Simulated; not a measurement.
Program: an electronic-structure code.

input.yaml

```yaml
crystal:
  lattice:
    - [10.04, 0.0, 0.0]
    - [-5.02, 8.694895, 0.0]
    - [0.0, 0.0, 12.0]
  atoms:
    - { symbol: B, position: [0.00039001, 0.00066772, 0.07936346] }
    - { symbol: "N", position: [0.16700823, 0.08407147, 0.07944765] }
    - { symbol: B, position: [0.00039189, 0.25084413, 0.07931265] }
    - { symbol: "N", position: [0.16701473, 0.33408292, 0.0793847] }
    - { symbol: B, position: [0.00036828, 0.50080831, 0.07943234] }
    - { symbol: "N", position: [0.16700719, 0.58407824, 0.07944339] }
    - { symbol: B, position: [0.00035983, 0.75072384, 0.07946516] }
    - { symbol: "N", position: [0.16700672, 0.83407335, 0.07948134] }
    - { symbol: B, position: [0.25036273, 0.00071378, 0.07949002] }
    - { symbol: "N", position: [0.41700326, 0.0840705, 0.07950432] }
    - { symbol: B, position: [0.25038963, 0.25075233, 0.07941185] }
    - { symbol: "N", position: [0.41700711, 0.33407394, 0.07944083] }
    - { symbol: B, position: [0.25037546, 0.50080647, 0.07943104] }
    - { symbol: "N", position: [0.41700468, 0.58407684, 0.07945472] }
    - { symbol: B, position: [0.25034238, 0.75074933, 0.07949205] }
    - { symbol: "N", position: [0.41700268, 0.83407332, 0.07948012] }
    - { symbol: B, position: [0.50028471, 0.00071287, 0.07948901] }
    - { symbol: "N", position: [0.66699938, 0.08407153, 0.0794489] }
    - { symbol: B, position: [0.50033496, 0.25073474, 0.07948174] }
    - { symbol: "N", position: [0.66700296, 0.33407414, 0.07944003] }
    - { symbol: B, position: [0.50034101, 0.50074476, 0.07945772] }
    - { symbol: "N", position: [0.66700504, 0.58407375, 0.07944446] }
    - { symbol: B, position: [0.50029934, 0.75072292, 0.07946274] }
    - { symbol: "N", position: [0.66699771, 0.8340674, 0.07940549] }
    - { symbol: B, position: [0.75021536, 0.00066693, 0.07936116] }
    - { symbol: "N", position: [0.91700387, 0.08407127, 0.07951602] }
    - { symbol: B, position: [0.75029862, 0.2507538, 0.07941214] }
    - { symbol: "N", position: [0.91700469, 0.33408279, 0.0793899] }
    - { symbol: B, position: [0.75034018, 0.50074536, 0.07945874] }
    - { symbol: "N", position: [0.91700839, 0.58407694, 0.07945677] }
    - { symbol: B, position: [0.75032206, 0.75070645, 0.07941755] }
    - { symbol: "N", position: [0.91700619, 0.83406789, 0.07940911] }
    - { symbol: Na, position: [0.93784211, 0.13207236, 0.4095785], spin: 0.38 }
magnetization:
  spin_polarized: true
total_charge: 12
basis:
  ecutwfc: 420.0
kpoints:
  mp_grid: { grid: [1, 1, 1] }
hamiltonian:
  xc: pbe
scf:
  occupations: { method: gaussian, width: 0.05 }
  lower_state_search: "off"
  max_iter: 92
neb:
  images: 1
  f_tol: 0.05
  max_iterations: 8
  order_check: false
  final_atoms:
    - { symbol: B, position: [0.00021536, 0.00066693, 0.07936116] }
    - { symbol: "N", position: [0.16700387, 0.08407127, 0.07951602] }
    - { symbol: B, position: [0.00029862, 0.2507538, 0.07941214] }
    - { symbol: "N", position: [0.16700469, 0.33408279, 0.0793899] }
    - { symbol: B, position: [0.00034018, 0.50074536, 0.07945874] }
    - { symbol: "N", position: [0.16700839, 0.58407694, 0.07945677] }
    - { symbol: B, position: [0.00032206, 0.75070645, 0.07941755] }
    - { symbol: "N", position: [0.16700619, 0.83406789, 0.07940911] }
    - { symbol: B, position: [0.25039001, 0.00066772, 0.07936346] }
    - { symbol: "N", position: [0.41700823, 0.08407147, 0.07944765] }
    - { symbol: B, position: [0.25039189, 0.25084413, 0.07931265] }
    - { symbol: "N", position: [0.41701473, 0.33408292, 0.0793847] }
    - { symbol: B, position: [0.25036828, 0.50080831, 0.07943234] }
    - { symbol: "N", position: [0.41700719, 0.58407824, 0.07944339] }
    - { symbol: B, position: [0.25035983, 0.75072384, 0.07946516] }
    - { symbol: "N", position: [0.41700672, 0.83407335, 0.07948134] }
    - { symbol: B, position: [0.50036273, 0.00071378, 0.07949002] }
    - { symbol: "N", position: [0.66700326, 0.0840705, 0.07950432] }
    - { symbol: B, position: [0.50038963, 0.25075233, 0.07941185] }
    - { symbol: "N", position: [0.66700711, 0.33407394, 0.07944083] }
    - { symbol: B, position: [0.50037546, 0.50080647, 0.07943104] }
    - { symbol: "N", position: [0.66700468, 0.58407684, 0.07945472] }
    - { symbol: B, position: [0.50034238, 0.75074933, 0.07949205] }
    - { symbol: "N", position: [0.66700268, 0.83407332, 0.07948012] }
    - { symbol: B, position: [0.75028471, 0.00071287, 0.07948901] }
    - { symbol: "N", position: [0.91699938, 0.08407153, 0.0794489] }
    - { symbol: B, position: [0.75033496, 0.25073474, 0.07948174] }
    - { symbol: "N", position: [0.91700296, 0.33407414, 0.07944003] }
    - { symbol: B, position: [0.75034101, 0.50074476, 0.07945772] }
    - { symbol: "N", position: [0.91700504, 0.58407375, 0.07944446] }
    - { symbol: B, position: [0.75029934, 0.75072292, 0.07946274] }
    - { symbol: "N", position: [0.91699771, 0.8340674, 0.07940549] }
    - { symbol: Na, position: [1.18784211, 0.13207236, 0.4095785] }
```

Command:

```bash
$ dft run input.yaml --threads 2 --pin off --max-ram 5120MiB --backend cpu --events-out ev --progress --plain --runs-dir out
```

Task: What does the program answer?

Result: No converged result was reached.

```
[...]
Error: did not converge after 92 iterations: dr2 = 1.19e-2 (threshold 1.00e-7), under the density mixer `msr1`, which `scf.mixing.algorithm: auto` chose by the deck's other keys (type `scf.mixing.algorithm: msr1` to keep it); raise `scf.max_iter`, which need not help a stalled SCF, or adjust the mixing (`scf.mixing`) or, under a smearing, its width (`scf.occupations.width`, in either direction: another width is another result); this run sums exchange and correlation on more points than the …
```

The PBE path search behind this (33 atoms in its input) lasted 20 s of wall time on 2 threads of AMD EPYC 9R45 (Zen 5), with a peak memory of 1.1 GiB. The host was shared with other jobs. The program was a development build.
